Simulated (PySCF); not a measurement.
PySCF job for silylmethoxysilane (CH8OSi2), SMILES [SiH3]CO[SiH3], PBE/def2-TZVP. The structure is a stationary point at B3LYP-D3(BJ)/def2-SVP. The values are those of a single conformer.

```python
import numpy as np
from pyscf import gto, scf, dft, lo
from pyscf.data import radii
from pyscf.prop.polarizability import rks as pol

mol = gto.M(
    atom='''
    Si    1.65401113    0.95647943   -0.58102892
    C     0.74860855   -0.69814776   -0.30021063
    O    -0.65810148   -0.51793788   -0.42740556
    Si   -1.71705333   -0.39828093    0.85640913
    H     3.12783561    0.75558360   -0.44080958
    H     1.35036365    1.46965030   -1.94596957
    H     1.19293059    1.95069536    0.42977224
    H     1.07652850   -1.43270037   -1.05715519
    H     1.02814610   -1.12806831    0.68263531
    H    -1.43574260    0.81025259    1.68918548
    H    -3.07796452   -0.30597599    0.27072007
    H    -1.60634597   -1.60182636    1.73680662
    ''',
    basis='def2-TZVP',
    charge=0,
    spin=0,
    max_memory=1600,
    verbose=4,
)
mf = dft.RKS(mol, xc='pbe').density_fit(auxbasis='def2-universal-jkfit')
mf.grids.level = 3
mf.conv_tol = 1e-10
mf.max_cycle = 100
mf.kernel()
mf.analyze()

dm = mf.make_rdm1()
dma, dmb = (dm[0], dm[1]) if dm.ndim == 3 else (dm / 2, dm / 2)
S, Zs, sl = mol.intor('int1e_ovlp'), mol.atom_charges(), mol.aoslice_by_atom()[:, 2:]
def atom_sum(d, blocks=sl):
    return np.array([d[p0:p1].sum() for p0, p1 in blocks])
pop = {'Mulliken': (atom_sum(np.diag(dma @ S)), atom_sum(np.diag(dmb @ S)))}
for name, c in (('lowdin', lo.orth_ao(mol, 'lowdin', pre_orth_ao=None)), ('meta_lowdin', lo.orth_ao(mol, 'meta_lowdin'))):
    c = S @ c
    pop[name] = (atom_sum(np.diag(c.T @ dma @ c)), atom_sum(np.diag(c.T @ dmb @ c)))
orbo = mf.mo_coeff[:, mf.mo_occ > 0]
c = S @ lo.vec_lowdin(lo.iao.iao(mol, orbo), S)
ref = lo.iao.reference_mol(mol).aoslice_by_atom()[:, 2:]
pop['IAO'] = (atom_sum(np.diag(c.T @ dma @ c), ref), atom_sum(np.diag(c.T @ dmb @ c), ref))
for name, (a, b) in pop.items():
    print(name, 'charges', (Zs - a - b).round(4), 'spin', (a - b).round(4))
PS, RS = (dma + dmb) @ S, (dma - dmb) @ S
mayer = np.array([[(PS[a:b, c:d] * PS[c:d, a:b].T + RS[a:b, c:d] * RS[c:d, a:b].T).sum() for c, d in sl] for a, b in sl])
c = S @ lo.orth_ao(mol, 'lowdin', pre_orth_ao=None)
wa, wb = c.T @ dma @ c, c.T @ dmb @ c
wiberg = np.array([[2 * (wa[a:b, e:f]**2 + wb[a:b, e:f]**2).sum() for e, f in sl] for a, b in sl])
for i in range(mol.natm):
    for j in range(i):
        if max(mayer[i, j], wiberg[i, j]) > 0.1:
            print(f'bond order {mol.atom_symbol(j)}{j + 1}-{mol.atom_symbol(i)}{i + 1}: Mayer {mayer[i, j]:.3f}, Wiberg (Lowdin) {wiberg[i, j]:.3f}')
# multipoles about the centre of nuclear charge
Zn = np.array([gto.charge(mol.atom_pure_symbol(i)) for i in range(mol.natm)])
O = Zn @ mol.atom_coords() / Zn.sum()
R = mol.atom_coords() - O
with mol.with_common_orig(O):
    r, rr = mol.intor('int1e_r'), mol.intor('int1e_rr').reshape(3, 3, mol.nao, mol.nao)
dip = (Zs @ R - np.einsum('xij,ij->x', r, dma + dmb)) * 2.541746473
q2 = np.einsum('a,ax,ay->xy', Zs, R, R) - np.einsum('xyij,ij->xy', rr, dma + dmb)
quad = (1.5 * q2 - 0.5 * np.trace(q2) * np.eye(3)) * 1.3450342
print('dipole / D', dip.round(4), 'traceless quadrupole (Buckingham) / D A', quad.round(4))
# charges fitted to the electrostatic potential on shells of 1.4 to 2.0 van der Waals radii
rv = radii.VDW[Zn]
leb = dft.LebedevGrid.MakeAngularGrid(50)[:, :3]
pts = np.vstack([p for s in (1.4, 1.6, 1.8, 2.0) for i in range(mol.natm) for p in [mol.atom_coord(i) + s * rv[i] * leb]
                 for p in [p[(np.linalg.norm(p[:, None] - mol.atom_coords(), axis=2) >= s * rv - 1e-6).all(1)]]])
A = 1 / np.linalg.norm(pts[:, None] - mol.atom_coords(), axis=2)
V = A @ Zs - np.hstack([np.einsum('gij,ij->g', mol.intor('int1e_grids', grids=p), dma + dmb) for p in np.array_split(pts, 40)])
n = mol.natm
esp = np.linalg.solve(np.block([[A.T @ A, np.ones((n, 1))], [np.ones((1, n)), np.zeros((1, 1))]]), np.r_[A.T @ V, mol.charge])[:n]
print('ESP charges', esp.round(4))
p = pol.Polarizability(mf)
p.max_cycle_cphf = 60
try:
    alpha = p.polarizability()
except RuntimeError as err:
    print('polarisability failed:', err)
```

Log of the run:

```
PySCF version 2.14.0

[INPUT] verbose = 4
[INPUT] num. atoms = 12
[INPUT] num. electrons = 50
[INPUT] charge = 0
[INPUT] spin (= nelec alpha-beta = 2S) = 0
[INPUT] symmetry False subgroup None
[INPUT] Mole.unit = angstrom
[INPUT] Symbol           X                Y                Z      unit          X                Y                Z       unit  Magmom
[INPUT]  1 Si     1.654011130000   0.956479430000  -0.581028920000 AA    3.125628042682   1.807484166480  -1.097985529252 Bohr   0.0
[INPUT]  2 C      0.748608550000  -0.698147760000  -0.300210630000 AA    1.414665134008  -1.319308060879  -0.567315870383 Bohr   0.0
[INPUT]  3 O     -0.658101480000  -0.517937880000  -0.427405560000 AA   -1.243631559371  -0.978760742738  -0.807679452516 Bohr   0.0
[INPUT]  4 Si    -1.717053330000  -0.398280930000   0.856409130000 AA   -3.244760534972  -0.752641878337   1.618378706277 Bohr   0.0
[INPUT]  5 H      3.127835610000   0.755583600000  -0.440809580000 AA    5.910752665562   1.427846068213  -0.833009379285 Bohr   0.0
[INPUT]  6 H      1.350363650000   1.469650300000  -1.945969570000 AA    2.551817467068   2.777236565885  -3.677349534038 Bohr   0.0
[INPUT]  7 H      1.192930590000   1.950695360000   0.429772240000 AA    2.254312100716   3.686279982860   0.812151829541 Bohr   0.0
[INPUT]  8 H      1.076528500000  -1.432700370000  -1.057155190000 AA    2.034344030289  -2.707411317863  -1.997733780263 Bohr   0.0
[INPUT]  9 H      1.028146100000  -1.128068310000   0.682635310000 AA    1.942914545040  -2.131740155701   1.289993778858 Bohr   0.0
[INPUT] 10 H     -1.435742600000   0.810252590000   1.689185480000 AA   -2.713160299371   1.531155486820   3.192097930792 Bohr   0.0
[INPUT] 11 H     -3.077964520000  -0.305975990000   0.270720070000 AA   -5.816509963928  -0.578210821793   0.511586788723 Bohr   0.0
[INPUT] 12 H     -1.606345970000  -1.601826360000   1.736806620000 AA   -3.035553944599  -3.027013119509   3.282088843132 Bohr   0.0

nuclear repulsion = 220.439649165655
[...]
MO #127 energy= 2.07808213693099   occ= 0
MO #128 energy= 2.17328150788077   occ= 0
MO #129 energy= 2.19583273061097   occ= 0
MO #130 energy= 2.26057572631712   occ= 0
MO #131 energy= 2.27305325607866   occ= 0
MO #132 energy= 2.28234375446465   occ= 0
MO #133 energy= 2.28654455167149   occ= 0
MO #134 energy= 2.31111336753464   occ= 0
MO #135 energy= 2.34593398326291   occ= 0
MO #136 energy= 2.35372803009649   occ= 0
MO #137 energy= 2.38773654540836   occ= 0
MO #138 energy= 2.43351557961789   occ= 0
MO #139 energy= 2.54639422580916   occ= 0
MO #140 energy= 2.55271419679648   occ= 0
MO #141 energy= 2.58471124892134   occ= 0
MO #142 energy= 2.63307250783728   occ= 0
MO #143 energy= 2.73505970456352   occ= 0
MO #144 energy= 2.75898619147804   occ= 0
MO #145 energy= 2.77937333217052   occ= 0
MO #146 energy= 2.78828561217001   occ= 0
MO #147 energy= 2.80151107376137   occ= 0
MO #148 energy= 2.87084637681291   occ= 0
MO #149 energy= 2.98168032285842   occ= 0
MO #150 energy= 3.08714874510085   occ= 0
MO #151 energy= 3.16108713990261   occ= 0
MO #152 energy= 3.19018829876935   occ= 0
MO #153 energy= 3.20648172984923   occ= 0
MO #154 energy= 3.27470457834755   occ= 0
MO #155 energy= 3.33116133318869   occ= 0
MO #156 energy= 3.35343976448455   occ= 0
MO #157 energy= 3.43771061107735   occ= 0
MO #158 energy= 3.51774941632006   occ= 0
MO #159 energy= 3.53562660404599   occ= 0
MO #160 energy= 4.09751586397817   occ= 0
MO #161 energy= 4.1394743092138    occ= 0
MO #162 energy= 4.4388151722947    occ= 0
MO #163 energy= 5.05124655622833   occ= 0
MO #164 energy= 5.05619223405677   occ= 0
MO #165 energy= 5.18435844964548   occ= 0
MO #166 energy= 5.23467633783658   occ= 0
MO #167 energy= 5.57491664951799   occ= 0
MO #168 energy= 5.66186461253412   occ= 0
MO #169 energy= 5.80847084991188   occ= 0
MO #170 energy= 6.0261295924325    occ= 0
MO #171 energy= 6.03932162188865   occ= 0
MO #172 energy= 6.04171082151221   occ= 0
MO #173 energy= 6.07310315728199   occ= 0
MO #174 energy= 6.32655976143371   occ= 0
MO #175 energy= 6.371562098073     occ= 0
MO #176 energy= 6.38923768070545   occ= 0
MO #177 energy= 6.50043426999756   occ= 0
MO #178 energy= 6.65870578951471   occ= 0
MO #179 energy= 6.86359132976731   occ= 0
MO #180 energy= 6.95844303813527   occ= 0
MO #181 energy= 10.8741777895982   occ= 0
MO #182 energy= 10.9232322191619   occ= 0
MO #183 energy= 21.9767261877704   occ= 0
MO #184 energy= 43.4307963828233   occ= 0
 ** Mulliken pop on meta-lowdin orthogonal AOs  **
 ** Mulliken pop  **
pop of  0 Si 1s           1.99998
pop of  0 Si 2s           1.99955
pop of  0 Si 3s           1.09906
pop of  0 Si 4s           0.00366
pop of  0 Si 5s           0.00026
pop of  0 Si 2px          1.99978
pop of  0 Si 2py          1.99978
pop of  0 Si 2pz          1.99978
pop of  0 Si 3px          0.81025
pop of  0 Si 3py          0.75850
pop of  0 Si 3pz          0.85295
pop of  0 Si 4px          0.00857
pop of  0 Si 4py          0.00751
pop of  0 Si 4pz          0.00793
pop of  0 Si 5px          0.00070
pop of  0 Si 5py          0.00074
pop of  0 Si 5pz          0.00046
pop of  0 Si 6px          0.00008
pop of  0 Si 6py          0.00010
pop of  0 Si 6pz          0.00007
pop of  0 Si 3dxy         0.00331
pop of  0 Si 3dyz         0.00585
pop of  0 Si 3dz^2        0.00550
pop of  0 Si 3dxz         0.00198
pop of  0 Si 3dx2-y2      0.00559
pop of  0 Si 4dxy         0.00086
pop of  0 Si 4dyz         0.00207
pop of  0 Si 4dz^2        0.00147
pop of  0 Si 4dxz         0.00037
pop of  0 Si 4dx2-y2      0.00197
pop of  0 Si 4f-3         0.00014
pop of  0 Si 4f-2         0.00014
pop of  0 Si 4f-1         0.00060
pop of  0 Si 4f+0         0.00028
pop of  0 Si 4f+1         0.00032
pop of  0 Si 4f+2         0.00022
pop of  0 Si 4f+3         0.00080
pop of  1 C 1s            1.99986
pop of  1 C 2s            1.05094
pop of  1 C 3s            0.00212
pop of  1 C 4s            0.00234
pop of  1 C 5s            0.00023
pop of  1 C 2px           0.81034
pop of  1 C 2py           1.19230
pop of  1 C 2pz           1.14064
pop of  1 C 3px           0.00356
pop of  1 C 3py           0.00175
pop of  1 C 3pz           0.00272
pop of  1 C 4px           0.00097
pop of  1 C 4py           0.00034
pop of  1 C 4pz           0.00047
pop of  1 C 3dxy          0.00397
pop of  1 C 3dyz          0.00044
pop of  1 C 3dz^2         0.00128
pop of  1 C 3dxz          0.00281
pop of  1 C 3dx2-y2       0.00136
pop of  1 C 4dxy          0.00021
pop of  1 C 4dyz          0.00039
pop of  1 C 4dz^2         0.00016
pop of  1 C 4dxz          0.00024
pop of  1 C 4dx2-y2       0.00024
pop of  1 C 4f-3          0.00004
pop of  1 C 4f-2          0.00008
pop of  1 C 4f-1          0.00072
pop of  1 C 4f+0          0.00022
pop of  1 C 4f+1          0.00023
pop of  1 C 4f+2          0.00006
pop of  1 C 4f+3          0.00062
pop of  2 O 1s            1.99993
pop of  2 O 2s            1.62284
pop of  2 O 3s            0.00263
pop of  2 O 4s            0.00075
pop of  2 O 5s            0.00008
pop of  2 O 2px           1.34336
pop of  2 O 2py           1.84128
pop of  2 O 2pz           1.74489
pop of  2 O 3px           0.00264
pop of  2 O 3py           0.00678
pop of  2 O 3pz           0.00441
pop of  2 O 4px           0.00029
pop of  2 O 4py           0.00034
pop of  2 O 4pz           0.00089
pop of  2 O 3dxy          0.00029
pop of  2 O 3dyz          0.00193
pop of  2 O 3dz^2         0.00286
pop of  2 O 3dxz          0.00262
pop of  2 O 3dx2-y2       0.00139
pop of  2 O 4dxy          0.00005
pop of  2 O 4dyz          0.00023
pop of  2 O 4dz^2         0.00034
pop of  2 O 4dxz          0.00033
pop of  2 O 4dx2-y2       0.00011
pop of  2 O 4f-3          0.00019
pop of  2 O 4f-2          0.00007
pop of  2 O 4f-1          0.00002
pop of  2 O 4f+0          0.00003
pop of  2 O 4f+1          0.00024
pop of  2 O 4f+2          0.00023
pop of  2 O 4f+3          0.00022
pop of  3 Si 1s           1.99998
pop of  3 Si 2s           1.99956
pop of  3 Si 3s           1.05267
pop of  3 Si 4s           0.00513
pop of  3 Si 5s           0.00034
pop of  3 Si 2px          1.99979
pop of  3 Si 2py          1.99979
pop of  3 Si 2pz          1.99978
pop of  3 Si 3px          0.68772
pop of  3 Si 3py          0.85441
pop of  3 Si 3pz          0.63426
pop of  3 Si 4px          0.00822
pop of  3 Si 4py          0.01002
pop of  3 Si 4pz          0.01165
pop of  3 Si 5px          0.00099
pop of  3 Si 5py          0.00062
pop of  3 Si 5pz          0.00137
pop of  3 Si 6px          0.00012
pop of  3 Si 6py          0.00008
pop of  3 Si 6pz          0.00014
pop of  3 Si 3dxy         0.00672
pop of  3 Si 3dyz         0.01606
pop of  3 Si 3dz^2        0.00660
pop of  3 Si 3dxz         0.00686
pop of  3 Si 3dx2-y2      0.00821
pop of  3 Si 4dxy         0.00026
pop of  3 Si 4dyz         0.00280
pop of  3 Si 4dz^2        0.00110
pop of  3 Si 4dxz         0.00184
pop of  3 Si 4dx2-y2      0.00254
pop of  3 Si 4f-3         0.00012
pop of  3 Si 4f-2         0.00014
pop of  3 Si 4f-1         0.00032
pop of  3 Si 4f+0         0.00010
pop of  3 Si 4f+1         0.00025
pop of  3 Si 4f+2         0.00164
pop of  3 Si 4f+3         0.00018
pop of  4 H 1s            1.07325
pop of  4 H 2s            0.00320
pop of  4 H 3s            0.00063
pop of  4 H 2px           0.00316
pop of  4 H 2py           0.00008
pop of  4 H 2pz           0.00003
pop of  5 H 1s            1.06660
pop of  5 H 2s            0.00343
pop of  5 H 3s            0.00046
pop of  5 H 2px           0.00018
pop of  5 H 2py           0.00037
pop of  5 H 2pz           0.00274
pop of  6 H 1s            1.06971
pop of  6 H 2s            0.00294
pop of  6 H 3s            0.00050
pop of  6 H 2px           0.00035
pop of  6 H 2py           0.00142
pop of  6 H 2pz           0.00149
pop of  7 H 1s            0.86359
pop of  7 H 2s            0.00445
pop of  7 H 3s            0.00274
pop of  7 H 2px           0.00016
pop of  7 H 2py           0.00039
pop of  7 H 2pz           0.00045
pop of  8 H 1s            0.88518
pop of  8 H 2s            0.00423
pop of  8 H 3s            0.00259
pop of  8 H 2px           0.00024
pop of  8 H 2py           0.00031
pop of  8 H 2pz           0.00057
pop of  9 H 1s            1.09858
pop of  9 H 2s            0.00332
pop of  9 H 3s            0.00133
pop of  9 H 2px           0.00038
pop of  9 H 2py           0.00274
pop of  9 H 2pz           0.00110
pop of  10 H 1s           1.07303
pop of  10 H 2s           0.00374
pop of  10 H 3s           0.00054
pop of  10 H 2px          0.00308
pop of  10 H 2py          0.00003
pop of  10 H 2pz          0.00082
pop of  11 H 1s           1.09949
pop of  11 H 2s           0.00355
pop of  11 H 3s           0.00123
pop of  11 H 2px          0.00018
pop of  11 H 2py          0.00271
pop of  11 H 2pz          0.00121
 [note: PySCF takes these on meta-Lowdin orbitals]
 ** Mulliken atomic charges  **
charge of    0Si =      0.41884
charge of    1C =     -0.22163
charge of    2O =     -0.58225
charge of    3Si =      0.67759
charge of    4H =     -0.08036
charge of    5H =     -0.07379
charge of    6H =     -0.07642
charge of    7H =      0.12823
charge of    8H =      0.10688
charge of    9H =     -0.10746
charge of   10H =     -0.08124
charge of   11H =     -0.10838
Dipole moment(X, Y, Z, Debye):  0.50510, -0.53875,  0.51246
Mulliken charges [ 0.1344 -0.1547 -0.3022  0.262  -0.0286 -0.0173 -0.0201  0.1226  0.1049
 -0.0375 -0.023  -0.0405] spin [0. 0. 0. 0. 0. 0. 0. 0. 0. 0. 0. 0.]
lowdin charges [ 0.2414 -0.4846  0.0671  0.1354 -0.0316 -0.0297 -0.0298  0.1314  0.1249
 -0.0439 -0.0361 -0.0444] spin [0. 0. 0. 0. 0. 0. 0. 0. 0. 0. 0. 0.]
meta_lowdin charges [ 0.4188 -0.2216 -0.5823  0.6776 -0.0804 -0.0738 -0.0764  0.1282  0.1069
 -0.1075 -0.0812 -0.1084] spin [0. 0. 0. 0. 0. 0. 0. 0. 0. 0. 0. 0.]
IAO charges [ 0.5524 -0.3262 -0.6147  0.8087 -0.1102 -0.1015 -0.1045  0.1574  0.1332
 -0.1413 -0.112  -0.1414] spin [0. 0. 0. 0. 0. 0. 0. 0. 0. 0. 0. 0.]
bond order Si1-C2: Mayer 1.001, Wiberg (Lowdin) 1.187
bond order Si1-O3: Mayer 0.037, Wiberg (Lowdin) 0.140
bond order C2-O3: Mayer 0.947, Wiberg (Lowdin) 1.484
bond order C2-Si4: Mayer 0.056, Wiberg (Lowdin) 0.206
bond order O3-Si4: Mayer 1.174, Wiberg (Lowdin) 1.585
bond order Si1-H5: Mayer 0.936, Wiberg (Lowdin) 0.951
bond order Si1-H6: Mayer 0.951, Wiberg (Lowdin) 0.957
bond order Si1-H7: Mayer 0.947, Wiberg (Lowdin) 0.954
bond order C2-H8: Mayer 0.933, Wiberg (Lowdin) 0.879
bond order C2-H9: Mayer 0.928, Wiberg (Lowdin) 0.874
bond order Si4-H10: Mayer 0.925, Wiberg (Lowdin) 0.963
bond order Si4-H11: Mayer 0.948, Wiberg (Lowdin) 0.967
bond order Si4-H12: Mayer 0.928, Wiberg (Lowdin) 0.962
dipole / D [ 0.5051 -0.5387  0.5125] traceless quadrupole (Buckingham) / D A [[ 0.7211 -2.03   -1.5063]
 [-2.03   -0.2235  0.1429]
 [-1.5063  0.1429 -0.4976]]
ESP charges [ 0.2062 -0.1499 -0.2596  0.2901 -0.0675 -0.0436 -0.0468  0.123   0.1055
 -0.0548 -0.0385 -0.064 ]
Isotropic polarizability 72.546325013
Polarizability anisotropy 14.3998682575
 [note: both in bohr^3. PySCF takes this anisotropy from the diagonal elements alone, so it depends on the axes; with the off-diagonal elements (xy 5.39, xz -6.15, yz -2.56) the rotation-invariant anisotropy is larger]
```

The run converged.
